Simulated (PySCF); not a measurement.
ClH4InO3, neutral, multiplicity 1. Atoms are numbered in the order given.

```xyz
9

In    -0.0629    -0.1836     0.0000
Cl     2.2221     0.3440     0.0000
O     -1.0467    -0.6192     1.6928
H     -0.4813    -0.8275     2.4437
O     -1.0467    -0.6192    -1.6928
H     -0.4813    -0.8275    -2.4437
O     -1.6012     1.5359     0.0000
H     -2.0864     1.2114    -0.7785
H     -2.0864     1.2114     0.7785
```
Charge 0, spin multiplicity 1.

Coordinates come from a PBE0-D3(BJ)/def2-SVP optimisation. A frequency run showed that this geometry is not a minimum. The structure was generated by enumeration; whether it is a known compound was not checked. The def2 effective core potentials stand for the cores of In; spin–orbit coupling is left out. The values are those of a single conformer.

Level of theory: PySCF with PBE0/def2-TZVP.

Symmetry labels are those of the subgroup Cs that the program uses (full group Cs).

Computed valence orbital energies around the gap with their symmetry:
```csv
orbital,symmetry,energy (eV)
HOMO−7,A',-11.32
HOMO−6,A',-10.86
HOMO−5,A",-9.58
HOMO−4,A',-9.33
HOMO−3,A',-8.89
HOMO−2,A",-8.70
HOMO−1,A',-8.63
HOMO,A",-8.59
LUMO,A',-1.76
LUMO+1,A',0.00
LUMO+2,A",0.37
LUMO+3,A',0.79
```
